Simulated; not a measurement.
The gradient vanishes at this geometry of SiO(CH3)2.

```xyz
10

Si    -0.5061     0.0000     0.6066
O     -1.5036     0.0000     1.7533
C     -1.0197     0.0000    -1.1787
H     -0.1710     0.0000    -1.8646
H     -1.6404    -0.8777    -1.3778
H     -1.6404     0.8777    -1.3778
C      1.3350     0.0000     0.8347
H      1.5935     0.0000     1.8933
H      1.7763    -0.8794     0.3555
H      1.7763     0.8794     0.3555
```
Charge 0, spin multiplicity 1.

Question: A frequency calculation with PBE0/def2-TZVP, restricted follows. What does it show?

Answer: First-order saddle, 69i cm⁻¹. Modes (cm⁻¹): 69i, 98, 220, 263, 290, 634, 663, 706, 785, 805, 837, 1244 (the lowest ones). The lowest imaginary mode moves mainly H6, H5, H4. Stepping along it and relaxing lowers the energy by 0.25 kcal/mol: the bonds are kept, in a shape that is trigonal planar (that point against this one: another conformation, C–Si–C–H torsions 59/180° against 0/59/122/180°), and the point group is then C2v (minimum).
